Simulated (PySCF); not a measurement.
## [Cu(CF3)2]-: computed shieldings and shifts

[Cu(CF3)2]-, [C2CuF6]-, point group D3.

Cartesian coordinates in Å; atom numbers follow the order of the lines, from 1:
```xyz
9

Cu    0.019   -0.008   -0.003
C    -0.024   -0.213    1.951
F    -1.049    0.451    2.586
F     1.094    0.234    2.618
F    -0.162   -1.504    2.411
C     0.057    0.197   -1.957
F    -1.011   -0.357   -2.625
F     1.141   -0.363   -2.590
F     0.067    1.495   -2.416
```

Total charge -1.

GIAO calculations in PySCF 2.14.0 with density-fitted response routines on the PBE0-D3(BJ)/def2-SVP structure: isolated species, non-relativistic, equivalent atoms averaged; basis pcSseg-1 (pcSseg-2 on Cu).

Question: Give the isotropic shieldings (ppm) with B3LYP, PBE, PBE0.

Answer: 
| atoms | environment | B3LYP | PBE | PBE0 |
| --- | --- | --- | --- | --- |
| Cu1 | Cu bonded to 2 C | 1112 | 1019 | 1160 |
| F3/F4/F5/F7/F8/F9 | fluorine bonded to C | 223.8 | 206.0 | 229.2 |
| C2/C6 | carbon bonded to Cu, 3 F | 18.7 | 18.6 | 27.6 |
| HOMO–LUMO gap (eV) | – | 7.24 | 5.52 | 7.72 |

Question: And the chemical shifts, against references computed in the same way?

Answer: 
| atoms | nucleus, reference | B3LYP | PBE | PBE0 |
| --- | --- | --- | --- | --- |
| F3/F4/F5/F7/F8/F9 | 19F, CFCl3 | -51.8 | -61.3 | -51.9 |
| C2/C6 | 13C, TMS | 160.6 | 161.5 | 156.8 |

Question: Which part of the shielding of Cu1 depends on the functional?

Answer: Diamagnetic: B3LYP 2404, PBE 2403, PBE0 2404 ppm; paramagnetic: B3LYP -1292, PBE -1385, PBE0 -1245 ppm. The diamagnetic part, set mainly by inner electrons, hardly moves; the paramagnetic part goes with low-lying magnetically allowed excitations and carries the spread.

Question: What couplings does PBE/pcJ-1 (pcSseg-1 on Cu) give?

Answer: 1J(C2,F3) = -457.0, 2J(C2,C6) = 57.9, 2J(F3,F4) = 5.0, 3J(C2,F7) = 7.7 Hz (averaged over equivalent pairs; isotopes 13C, 19F).

Unscaled 19F shifts against computed CFCl3 carry errors that often reach 10 to 50 ppm.

Wall times with 9 atoms in the input: B3LYP/pcSseg-1 Cu:pcSseg-2 NMR shielding, 57 s; PBE/pcSseg-1 Cu:pcSseg-2 NMR shielding, 65 s; PBE0/pcSseg-1 Cu:pcSseg-2 NMR shielding, 82 s; PBE/pcJ-1 Cu:pcSseg-1 indirect spin-spin coupling, 1.7 min. They ran on one thread of Arm Neoverse N1. This isn't a like-for-like benchmark. The hosts were shared with other jobs.
